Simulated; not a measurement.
Question: The seaborgium ion Sg12+ is in [Hg] 5f14. All-electron calculation, non-relativistic Kohn-Sham, PBE, spin-polarised, spherical densities, point nucleus. Program: a radial shooting solver on a logarithmic mesh with Libxc functionals. Open shells are filled with parallel spins first. One electron is removed from 6s, 5p, 5f, 5d in turn, with full relaxation. Which removal costs least, and what does each cost?

Answer: 6s 233.12 eV; 5f 238.17 eV; 5d 396.34 eV; 5p 522.45 eV. The 6s electron leaves first.

Cost: 5 timed runs behind this took 0.26 to 0.27 s of wall time each (median 0.27 s), on one thread (processor not recorded).
